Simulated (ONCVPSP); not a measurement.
Cutoff test, tin, ONCV

Sn, optimised norm-conserving Vanderbilt (ONCV), made with ONCVPSP 4.0.1 (PBEsol, scalar-relativistic). Core [Kr], reference 4d10 5s2 5p2. Waves: 5s: rc 1.75 bohr, ncon 5, nbas 9, qcut 4 1/bohr, 2 projectors, debl 1.6 Ha; 5p: rc 2.40 bohr, ncon 3, nbas 6, qcut 3.1 1/bohr, 3 projectors, debl 0.6 Ha; 4d: rc 1.45 bohr, ncon 5, nbas 10, qcut 12.9 1/bohr, 2 projectors, debl 2.1 Ha; f scattering state at 0.23 Ha: rc 1.90 bohr, ncon 5, nbas 10, qcut 6 1/bohr, 2 projectors, debl 2 Ha. Local part: polynomial inside 1.30 bohr (lpopt 4, dvloc0 0 Ha). Core correction: Teter function fitted to the true core (icmod 2), fcfact 0.3.

For each optimised wave give the share of its norm inside rc, the residual kinetic energy above qcut (Ha) and the cutoffs (Ha) for errors of 10, 1, 0.1 and 0.01 mHa per electron.

| wave | norm inside rc | residual KE | 10 mHa | 1 mHa | 0.1 mHa | 0.01 mHa |
| --- | --- | --- | --- | --- | --- | --- |
| 5s | 0.228 | 4.7e-03 | 4.2 | 57.6 | 73.0 | 81.5 |
| s projector 2 | 0.182 | 7.7e-04 | 6.2 | 7.8 | 78.4 | 97.8 |
| 5p | 0.282 | 5.4e-04 | 1.3 | 4.1 | 15.5 | 26.2 |
| p projector 2 | 0.209 | 1.1e-03 | 1.9 | 5.0 | 12.4 | 31.3 |
| p projector 3 | 0.130 | 2.4e-03 | 3.1 | 5.8 | 18.4 | 31.5 |
| 4d | 0.807 | 5.8e-09 | 34.9 | 44.2 | 52.3 | 59.2 |
| d projector 2 | 0.047 | 2.8e-09 | 27.6 | 38.5 | 48.5 | 57.2 |
| f projector 1 | 0.003 | 2.4e-05 | 1.1 | 7.5 | 14.4 | 28.7 |
| f projector 2 | 0.201 | 7.8e-02 | 32.1 | 113.9 | 138.5 | 149.6 |

The occupied waves need 58 Ha and 73 Ha for 1 and 0.1 mHa. Rows with under 1 % of the norm inside rc give no meaningful cutoff. Note: ghosts flagged at negative energy: s at -44.7 eV; GHOST(+) flagged for p at 87.7 eV, s at 493.2 eV. A true bound ghost makes a file unfit for plane-wave use.

The ONCVPSP run behind this took 4.7 s on one thread (processor not recorded).
